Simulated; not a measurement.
At XXV, configuration [Kr] 4d10 4f14 5s1.

Method: non-relativistic Kohn-Sham, PBE, spin-polarised, spherical densities, point nucleus; open shells are filled with parallel spins first (spin-orbit coupling, left out, can overturn this in heavy ions); relativity is left out, which matters for an element this heavy; computed with a radial shooting solver on a logarithmic mesh with Libxc functionals.

Energy parts (eV):
| part | energy |
|---|---|
| total | -572535.01 |
| kinetic | 572433.55 |
| electron-nucleus | -1323157.82 |
| Hartree | 188028.84 |
| exchange-correlation | -9839.57 |

Orbitals (lengths in bohr, moments of r in powers of bohr; <r^-3> diverges for s and p1/2):
| orbital | occ. | eigenvalue (eV) | <r^-3> | <r^2> | <1/r> | <r> |
|---|---|---|---|---|---|---|
| 1s up | 1 | -85776.16 | - | 0.0004233 | 84.45 | 0.01780 |
| 1s down | 1 | -85775.89 | - | 0.0004233 | 84.45 | 0.01780 |
| 2s up | 1 | -15088.32 | - | 0.006540 | 19.95 | 0.07472 |
| 2s down | 1 | -15088.15 | - | 0.006540 | 19.95 | 0.07472 |
| 2p up | 3 | -14575.61 | 21970 | 0.004813 | 19.99 | 0.06307 |
| 2p down | 3 | -14575.43 | 21970 | 0.004813 | 19.99 | 0.06307 |
| 3s up | 1 | -4107.083 | - | 0.03989 | 7.800 | 0.1872 |
| 3s down | 1 | -4106.911 | - | 0.03989 | 7.800 | 0.1872 |
| 3p up | 3 | -3860.951 | 4887 | 0.03654 | 7.760 | 0.1779 |
| 3p down | 3 | -3860.772 | 4887 | 0.03654 | 7.760 | 0.1779 |
| 3d up | 5 | -3402.059 | 881.0 | 0.02786 | 7.703 | 0.1546 |
| 3d down | 5 | -3401.890 | 881.0 | 0.02786 | 7.703 | 0.1546 |
| 4s up | 1 | -1389.635 | - | 0.1823 | 3.496 | 0.4028 |
| 4s down | 1 | -1389.180 | - | 0.1822 | 3.497 | 0.4027 |
| 4p up | 3 | -1279.236 | 1228 | 0.1842 | 3.418 | 0.4035 |
| 4p down | 3 | -1278.757 | 1229 | 0.1840 | 3.419 | 0.4033 |
| 4d up | 5 | -1074.768 | 201.2 | 0.1855 | 3.263 | 0.4023 |
| 4d down | 5 | -1074.256 | 201.4 | 0.1853 | 3.265 | 0.4020 |
| 4f up | 7 | -794.9987 | 49.42 | 0.1804 | 3.013 | 0.3935 |
| 4f down | 7 | -794.4583 | 49.51 | 0.1799 | 3.016 | 0.3929 |
| 5s up | 1 | -660.7954 | - | 0.6727 | 1.759 | 0.7782 |
| 5s down | 0 | -658.2243 | - | 0.6716 | 1.761 | 0.7775 |

The highest occupied level is 5s up at -660.80 eV. The density falls to 0.001 e/bohr^3 at r = 1.52 bohr. Summed over all electrons, <r^2> = 7.138 bohr^2, which gives a Langevin (diamagnetic) susceptibility term of -5.65 x 10^-6 cm^3/mol. The electron density at the nucleus is 4.419e+05 e/bohr^3. For comparison, the ionisation energy in NIST's Atomic Spectra Database is 750 eV (theoretical). In exact Kohn-Sham theory the highest level is minus the ionisation energy, but local and semilocal functionals leave it too shallow, through self-interaction and a potential that decays too fast; potentials with the right tail come closer. The spin density at the nucleus is 393.5 e/bohr^3 (1s 0.8, 2s 0.3, 3s 0.2, 4s -0.7, 5s 392.9). Spin moment in Bohr magnetons: 1.

Time and hardware: the run behind this took 0.25 s (wall time) on one thread (processor not recorded).
